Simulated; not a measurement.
Coupled-cluster run, C$_{8}$H$_{14}$ClHfNO (`C[N](C)[Hf]1234([OH])([Cl])[C@@H]5[C@H]1[C@H]2[C@@]3(C)[C@@H]54`).

```yaml
crystal:
  periodic: [false, false, false]
  atoms:
    - {symbol: C, position_ang: [-1.597093, -2.486759, -0.497420]}
    - {symbol: N, position_ang: [-0.520011, -1.761450, 0.147304]}
    - {symbol: C, position_ang: [-0.106662, -2.402260, 1.361792]}
    - {symbol: Hf, position_ang: [-0.097065, -0.126259, -0.977537]}
    - {symbol: O, position_ang: [-1.816863, 0.718076, -1.276017]}
    - {symbol: Cl, position_ang: [0.558958, -0.994396, -3.120854]}
    - {symbol: C, position_ang: [2.224081, 0.803414, -0.795903]}
    - {symbol: C, position_ang: [1.972394, 0.143236, 0.419699]}
    - {symbol: C, position_ang: [0.939957, 0.844258, 1.089961]}
    - {symbol: C, position_ang: [0.559280, 1.951246, 0.298595]}
    - {symbol: C, position_ang: [-0.448209, 2.992116, 0.652100]}
    - {symbol: C, position_ang: [1.345141, 1.908402, -0.877250]}
    - {symbol: H, position_ang: [-1.287957, -3.502305, -0.780864]}
    - {symbol: H, position_ang: [-1.923440, -1.990495, -1.421106]}
    - {symbol: H, position_ang: [-2.481724, -2.562128, 0.151210]}
    - {symbol: H, position_ang: [-0.939955, -2.491108, 2.075659]}
    - {symbol: H, position_ang: [0.692009, -1.844068, 1.850669]}
    - {symbol: H, position_ang: [0.264186, -3.420999, 1.174814]}
    - {symbol: H, position_ang: [-2.394326, 1.474987, -1.273883]}
    - {symbol: H, position_ang: [2.928188, 0.497458, -1.554602]}
    - {symbol: H, position_ang: [2.463696, -0.753864, 0.766262]}
    - {symbol: H, position_ang: [0.511185, 0.582844, 2.046995]}
    - {symbol: H, position_ang: [-0.867327, 3.457427, -0.241907]}
    - {symbol: H, position_ang: [0.013342, 3.784967, 1.248021]}
    - {symbol: H, position_ang: [-1.269174, 2.574318, 1.237628]}
    - {symbol: H, position_ang: [1.277401, 2.603322, -1.703364]}
basis:
  gaussian: {orbitals: def2-SVP}
correlation: {method: ccsd_t}
```

```sh
$ dft run in.yaml --threads 11 --pin off --events-out ev --progress --plain --backend cuda
```

Log, shortened:

```
Functional definition: HF
2643 factors; integrals over basis functions are off by at most 1.3e-3 eV
mean field evaluation 1: about -25763.2502 eV, gradient 5.8e1 eV
mean field evaluation 2: about -25763.6043 eV, gradient 5.8e1 eV
mean field evaluation 4: about -25771.9800 eV, gradient 7.1e0 eV
mean field evaluation 8: about -25772.1374 eV, gradient 4.6e-1 eV
mean field -25772.13807004 eV, -947.1086050915 hartree, gradient 1.3e-6 eV, S^2 0.000000; 0 other end points of the search recorded, 0 dependent functions left out
15 core orbitals not correlated: weight in the atoms' cores, before any rotation towards them, 1.000 or more for the frozen orbitals, at most 0.000 for the correlated occupied ones
reference -25772.13807004 eV, -947.1086050915 hartree; 38, 38 occupied and 207, 207 virtual orbitals, 2643 factors
second order -50.18500988 eV of doubles, -0.00000000 eV of singles
cycle   1  -50.58246131 eV  change   -4.0e-1 eV  update   1.9e-1
cycle   2  -51.85829165 eV  change    -1.3e0 eV  update   6.4e-2
cycle   3  -52.25052852 eV  change   -3.9e-1 eV  update   3.3e-2
cycle   4  -52.25265722 eV  change   -2.1e-3 eV  update   9.1e-3
cycle   5  -52.24686809 eV  change    5.8e-3 eV  update   4.4e-3
cycle   6  -52.24825404 eV  change   -1.4e-3 eV  update   1.6e-3
cycle   7  -52.24748046 eV  change    7.7e-4 eV  update   7.8e-4
cycle   8  -52.24709443 eV  change    3.9e-4 eV  update   2.5e-4
cycle   9  -52.24727532 eV  change   -1.8e-4 eV  update   1.0e-4
cycle  10  -52.24729075 eV  change   -1.5e-5 eV  update   3.6e-5
perturbative correction -1.94911434 eV, -0.0716286307 hartree
Total energy: -25826.33447512 eV, -949.1002862425 hartree
```

It took 11 s on 11 threads of an AMD EPYC 7R13 on a shared host and a whole NVIDIA H100 80 GB, with 0.89 GiB of host memory at the peak.

MP2 recovers 92.6 % of the CCSD(T) correlation energy and the triples give 3.6 %; T1 = 0.0133.
